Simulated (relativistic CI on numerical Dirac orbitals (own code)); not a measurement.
## Electric-dipole lines of Ra LI

Computed by Dirac-Coulomb-Breit CI, KLI orbitals optimised for each configuration, QED by a radiative potential, unscaled Slater integrals (own radial code, finite nucleus).

Configuration list (outside the closed core [Ar] 3d10): 4s2 4p6 4d2, 4s2 4p6 4d 4f, 4s2 4p5 4d3, 4s2 4p5 4d2 4f, 4s 4p6 4d3, 4s 4p6 4d2 4f, 4s2 4p6 4d 5s, 4s2 4p6 4f 5s, 4s2 4p6 4d 5p, 4s2 4p6 4f2, 4s2 4p5 4f3, 4s 4p6 4f3, 4s2 4p6 4f 5p, 4s2 4p5 4f2 5p, 4s 4p6 4f2 5p. Double excitations out of closed p, d and f shells are left out; levels of such configurations are missing from the list, as are those of other unlisted configurations, and high levels can miss mixing partners.

```tsv
λ vac (Å)	Lower	Upper	A (s⁻¹)	log gf	S velocity/length
25.607	4s2 4p6 4d2 3F_2 [1]	4s2 4p5 4d3 3D°_1 [103]	7.78e+12	0.36	0.83
25.694	4s2 4p6 4d2 3F_3 [3]	4s2 4p5 4d3 1G°_4 [141]	2.01e+12	0.25	0.84
25.744	4s2 4p6 4d2 3F_3 [3]	4s2 4p5 4d3 3D°_2 [139]	2.86e+12	0.15	0.81
25.896	4s2 4p6 4d2 3P_2 [4]	4s2 4p5 4d3 3S°_1 [143]	7.26e+12	0.34	0.81
26.056	4s2 4p6 4d2 1G_4 [6]	4s2 4p5 4d3 1F°_3 [142]	5.46e+12	0.59	0.87
26.067	4s2 4p6 4d2 3F_3 [3]	4s2 4p5 4d3 3D°_3 [125]	2.47e+12	0.25	0.85
26.083	4s2 4p6 4d2 1G_4 [6]	4s2 4p5 4d3 1G°_4 [141]	7.99e+12	0.87	0.80
26.128	4s2 4p6 4d2 3P_1 [5]	4s2 4p5 4d3 3D°_2 [139]	4.78e+12	0.39	0.82
26.291	4s2 4p6 4d2 3F_3 [3]	4s2 4p5 4d3 3D°_2 [122]	4.33e+12	0.35	0.87
26.352	4s2 4p6 4d2 3P_2 [4]	4s2 4p5 4d3 3D°_3 [125]	2.14e+12	0.19	0.85
26.934	4s2 4p6 4d2 3F_2 [1]	4s2 4p5 4d3 3F°_2 [102]	5.34e+12	0.46	0.84
27.433	4s2 4p6 4d2 3F_3 [3]	4s2 4p5 4d3 3H°_4 [109]	1.64e+12	0.22	0.83
27.793	4s2 4p6 4d2 1G_4 [6]	4s2 4p5 4d3 3I°_5 [111]	1.90e+12	0.38	0.84
37.272	4s2 4p6 4d2 3F_2 [1]	4s2 4p5 4d3 3G°_3 [68]	1.86e+12	0.43	0.87
37.441	4s2 4p6 4d2 3F_2 [1]	4s2 4p6 4d 4f 3G°_3 [66]	1.80e+12	0.42	0.86
38.065	4s2 4p6 4d2 3F_3 [3]	4s2 4p6 4d 4f 1F°_3 [88]	1.46e+12	0.35	0.83
38.125	4s2 4p6 4d2 3F_3 [3]	4s2 4p6 4d 4f 3G°_4 [87]	2.01e+12	0.60	0.88
38.180	4s2 4p6 4d2 3P_0 [2]	4s2 4p5 4d3 3D°_1 [71]	2.65e+12	0.24	0.85
38.412	4s2 4p6 4d2 3P_2 [4]	4s2 4p6 4d 4f 3D°_2 [91]	1.98e+12	0.34	0.85
38.676	4s2 4p6 4d2 3P_2 [4]	4s2 4p6 4d 4f 1F°_3 [88]	1.52e+12	0.38	0.86
38.754	4s2 4p6 4d2 1G_4 [6]	4s2 4p6 4d 4f 1H°_5 [90]	2.45e+12	0.78	0.92
38.989	4s2 4p6 4d2 1G_4 [6]	4s2 4p6 4d 4f 3G°_4 [87]	1.24e+12	0.41	0.79
39.564	4s2 4p6 4d2 3F_2 [1]	4s2 4p6 4d 4f 3F°_2 [50]	1.86e+12	0.34	0.85
39.581	4s2 4p5 4d3 3F°_3 [13]	4s2 4p5 4d2 4f 3G_4 [146]	1.37e+12	0.46	0.95
41.910	4s2 4p6 4d2 1G_4 [6]	4s2 4p5 4d3 1F°_3 [77]	1.56e+12	0.46	0.81
42.022	4s2 4p6 4d2 3F_4 [7]	4s2 4p5 4d3 3F°_4 [97]	2.18e+12	0.72	0.76
42.170	4s2 4p6 4d2 1D_2 [8]	4s2 4p5 4d3 3D°_3 [99]	1.32e+12	0.39	0.77
42.569	4s2 4p6 4d2 1D_2 [8]	4s2 4p6 4d 4f 3P°_2 [98]	1.63e+12	0.34	0.86
42.731	4s2 4p6 4d2 3F_4 [7]	4s2 4p6 4d 4f 1H°_5 [95]	1.40e+12	0.62	0.95
43.330	4s2 4p6 4d2 1G_4 [6]	4s2 4p5 4d3 3F°_4 [74]	1.05e+12	0.42	0.69
```

Terms are leading LS components. Brackets give the number of a level in order of energy, since labels repeat. The list gives strong lines, with weight on those to low levels, among the lowest 200 of 1718 levels, so that lines to higher ones, which can be the strongest, are missing. Levels whose partners in the same complex of configurations lie outside the list can be far off, and so can their lines. Rates are taken at the computed energies, electric ones in the length gauge. A velocity-to-length ratio far from 1 marks an uncertain rate.

At this charge energies of transitions that change n are usually good to better than 1 %, and those within a shell (Δn = 0) to a few per cent.

LS names give the leading component of a level, which can be under half, so a name can repeat, a term be missing and a line seem to break the LS rules.

The run behind this took 2.2 s (wall time) on one thread of Arm Neoverse N1. The host was shared with other jobs, which can slow a run.
